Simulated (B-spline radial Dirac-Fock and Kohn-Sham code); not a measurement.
Kohn-Sham estimates against Dirac-Fock for the levels of Bh³⁺

System: the Bh³⁺ ion in the configuration [Rn] 5f14 6d4 (predicted ground configuration).

The density-functional columns are spherical, spin-unpolarised Dirac-Kohn-Sham results without Breit or QED terms: −ε is minus the orbital energy of the initial state and ΔSCF the difference of two total energies. The reference in the last column comes from ΔSCF Dirac-Fock with Breit, self-energy and vacuum polarisation, finite nucleus, configuration average. All numbers are from an atomic code on a B-spline grid, in eV; a selection of levels is shown. The Kohn-Sham columns are given as differences from the reference. For the 1s level of heavy atoms much of the gap between ΔSCF and the reference is the Breit and QED part, -1273.0 eV here; for other levels the error of the functional can be larger.

```
     level  LDA −ε − DF  LDA ΔSCF − DF  PBE −ε − DF  PBE ΔSCF − DF  Dirac-Fock
    K (1s)       +283.4        +1296.8       +402.7        +1421.1    168873.1
   L1 (2s)       -174.9          +24.9       -153.0          +46.4     33814.8
L2 (2p1/2)        -60.1         +210.7        -48.0         +222.8     32769.6
L3 (2p3/2)       -159.0          +24.6       -155.8          +27.5     24487.0
   M1 (3s)       -135.3          -75.6       -129.4          -69.9      9044.8
M2 (3p1/2)       -100.4          -34.4        -97.5          -31.6      8560.8
M3 (3p3/2)       -109.8          -57.8       -109.2          -57.4      6565.3
M4 (3d3/2)        -82.9          -19.2        -83.1          -19.5      5830.3
M5 (3d5/2)        -88.2          -28.7        -88.6          -29.1      5473.4
   N1 (4s)        -83.3          -57.7        -80.9          -55.4      2574.3
N2 (4p1/2)        -69.3          -43.3        -68.2          -42.2      2344.3
N3 (4p3/2)        -67.9          -45.7        -67.2          -45.1      1782.3
N4 (4d3/2)        -51.4          -28.5        -51.4          -28.6      1426.6
N5 (4d5/2)        -51.0          -29.1        -51.1          -29.2      1331.4
N6 (4f5/2)        -28.7           -4.9        -29.3           -5.5       862.4
N7 (4f7/2)        -29.4           -6.0        -29.9           -6.6       835.7
   O1 (5s)        -35.8          -22.6        -36.1          -22.9       668.4
O2 (5p1/2)        -29.3          -16.3        -29.9          -17.0       568.0
O3 (5p3/2)        -32.5          -20.8        -32.3          -20.6       416.2
O4 (5d3/2)        -22.1          -10.9        -22.2          -11.0       268.7
O5 (5d5/2)        -22.2          -11.3        -22.1          -11.2       246.3
O6 (5f5/2)         -7.5           +2.2         -7.7           +2.0       74.33
O7 (5f7/2)         -7.6           +1.9         -7.8           +1.7       70.33
   P1 (6s)        -12.5           -4.2        -13.0           -4.6       138.3
P2 (6p1/2)         -8.3           -0.4         -8.9           -0.9       103.0
P3 (6p3/2)         -7.2           -0.2         -7.6           -0.5       73.80
 P4,5 (6d)         -3.8           +1.8         -4.2           +1.4       34.98
```

Values without a named source are computed, but for edge energies of neutral atoms, which are taken from tables.
